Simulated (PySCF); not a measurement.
gold atom (Au), doublet (core potentials on Au).

Here is a job for PySCF.
```python
from pyscf import gto, scf, dft

mol = gto.M(
    atom='''
Au    0.00000000    0.00000000    0.00000000
''',
    basis='def2-svp',
    ecp={'Au': 'def2-svp'},
    spin=1,
    verbose=4,
)

mf = dft.UKS(mol)
mf.xc = 'm06'
mf.kernel()
```

Question: Estimate the number of basis functions that M06/def2-SVP run with PySCF returns for this input.

Answer: 32

Question: What total energy does M06/def2-SVP give?

Answer: -135.7283 Eh

These values belong to the state on which the SCF converged, which isn't shown to be the lowest.
